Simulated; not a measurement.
In(H)2(OH)(MeCN) (C2H6InNO), SMILES N#CC.[InH2][OH] (of its parts, which are bonded in the computed structure), neutral, multiplicity 1.

Geometry optimised at B3LYP-D3(BJ)/def2-SVP. The structure was generated by enumeration; whether it is a known compound was not checked. The def2 effective core potentials stand for the cores of In; spin–orbit coupling is left out.

Two levels are set side by side: PBE/def2-SVPD and PBE0/def2-SVPD. Energy differences of separate SCF runs at the same geometry; the states with an electron removed or added have multiplicity 2 and 2. Differences are taken from unrounded values.

| quantity | PBE0 |
|---|---|
| vertical ionisation energy (eV) | 9.82 |
| vertical singlet–triplet gap (eV) | 5.67 |

**Question.** What does PBE give, and how far is it from PBE0? (An estimate is asked for; the answer gives what the named calculation found.)

**Answer.** 
| quantity | PBE | PBE minus PBE0 |
|---|---|---|
| vertical ionisation energy (eV) | 9.44 | -0.37 |
| vertical singlet–triplet gap (eV) | 5.14 | -0.53 |
